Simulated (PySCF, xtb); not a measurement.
Te(OH)(NMe2) (C2H7NOTe), SMILES O[Te]N(C)C.

GFN2-xTB run with xtb 6.7.1 at its own geometry gives an orbital gap of 3.65 eV and a dipole moment of 2.58 D.

Coordinates come from a PBE0-D3(BJ)/def2-SVP optimisation. The structure was generated by enumeration, and PubChem lists no compound with its InChIKey, so it may never have been made. The def2 effective core potentials stand for the cores of Te; spin–orbit coupling is left out. Other conformers were not sampled.

Problem. What does PBE/def2-TZVP (PySCF) give? (The exact figures need the calculation; the answer reports its results.)

Solution. gap 2.97 eV (levels -4.94 and -1.97 eV), dipole 1.93 D.
